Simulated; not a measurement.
Results of a calculation; reference values are marked as such.
Trend from Tl4+ to U4+: ionisation energy by Delta-SCF between NIST ground configurations, and size. Level of theory: scalar-relativistic Kohn-Sham, PBE, spin-polarised, spherical densities, finite nucleus; open shells are filled with parallel spins first (spin-orbit coupling, left out, can overturn this in heavy ions); Fermi nuclear charge, rms radius of each element as measured or else 0.836 A^(1/3) + 0.57 fm (a radial shooting solver on a logarithmic mesh with Libxc functionals).

species       configuration  IE (eV)  NIST (eV)       kind  -e(HOMO) (eV)  outermost  <r> outermost (bohr)
Tl4+          [Xe] 4f14 5d9   66.745       62.6       exp.    59.056 (5d)         5d                  1.30
Pb4+         [Xe] 4f14 5d10   69.581       68.8  semi-emp.    61.670 (5d)         5d                  1.26
Bi4+     [Xe] 4f14 5d10 6s1   56.786      54.86       exp.    51.408 (6s)         6s                  1.95
Po4+                   [Hg]   59.359         57     theory    53.828 (6s)         6s                  1.88
At4+               [Hg] 6p1   47.338     50.390  semi-emp.    42.530 (6p)         6p                  2.17
Rn4+               [Hg] 6p2   50.648         53     theory    45.580 (6p)         6p                  2.08
Fr4+               [Hg] 6p3   53.814         50     theory    48.502 (6p)         6p                  2.00
Ra4+               [Hg] 6p4   54.205         53     theory    48.952 (6p)         6p                  1.94
Ac4+               [Hg] 6p5   57.559         55     theory    52.061 (6p)         6p                  1.87
Th4+                   [Rn]   60.790         58     theory    55.054 (6p)         6p                  1.81
Pa4+               [Rn] 5f1   45.617       44.3     theory    38.275 (5f)         6p                  1.77
U4+                [Rn] 5f2   47.890         46     theory    40.356 (5f)         6p                  1.73

Reference values: NIST Atomic Spectra Database (exp. = measured, semi-emp. = semi-empirical, theory = theoretical value adopted there). Open shells are spherical and high-spin; term and fine-structure splittings are not resolved. Spin-orbit splitting is averaged out at the scalar-relativistic level.

Timing: 24 timed runs behind this needed 0.28 to 0.34 s of wall time each (median 0.31 s), on one thread (processor not recorded).
